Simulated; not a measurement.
Reaction (formal exchange of groups at the Si–C bond): `[F][GeH2][CH2][SiH3]` + `[BH2][SnH2][CH3]` → `[BH2][SnH]([CH3])[SiH3]` + `[CH3][GeH2][F]`

Isolated molecules relaxed with PBE0-D4/def2-TZVP; ΔE leaves out vibrations. CBS: MP2 limit from def2 TZ/QZ plus the TZ coupled-cluster correction, frozen cores. Functionals use def2-TZVPP. B3LYP here is the variant with VWN-RPA as its local correlation; programs differ in this. Elements past krypton have def2 core potentials. For Ge, Sn outer-core shells are correlated without core-valence functions, which leaves a few kJ/mol of doubt a bond. Scalar relativity is left out up to krypton. Each species was taken in one conformer, which may not be the lowest.

```csv
level,ΔE (kJ/mol)
PBE-D4,-42.3
B3LYP-D4,-34.8
B2PLYP,-33.1
PBE0,-38.9
HF/def2-QZVPP,-23.8
MP2/def2-QZVPP,-32.3
SCS-MP2/def2-QZVPP,-29.3
HF/CBS(def2),-23.8
```

Q: What does CCSD(T)/CBS give? (Estimate.)

A: The calculation gave: -33.0 kJ/mol. The listed levels differ from it by -9.3, -1.8, -0.1, -5.9, 9.2, 0.7, 3.7, 9.2 kJ/mol.

Largest T1 diagnostic among the species: 0.013.

From PBE to PBE0 (25 % exact exchange), in def2-TZVPP and without D4, ΔE moves by +4.1 kJ/mol. In def2-TZVPP, CCSD(T) changes the Hartree–Fock value by −5.4 kJ/mol (the triples alone add −1.0 kJ/mol) and MP2 changes it by −6.3 kJ/mol.

CCSD(T)/CBS has its own doubt, a few kJ/mol and more with outer-core shells, so smaller differences from it don't rank the levels.

Wall times of runs on species here (8 to 13 atoms): PBE-D4/def2-TZVPP single point (4 runs), 1.4 to 3.2 s each on 2 to 4 threads; PBE0-D4/def2-TZVP vibrational analysis (2 runs), 66 s to 2.4 min each on 2 threads. They ran on various Arm Neoverse and Intel Xeon processors (where recorded). Some hosts were shared, and the program was a development build.
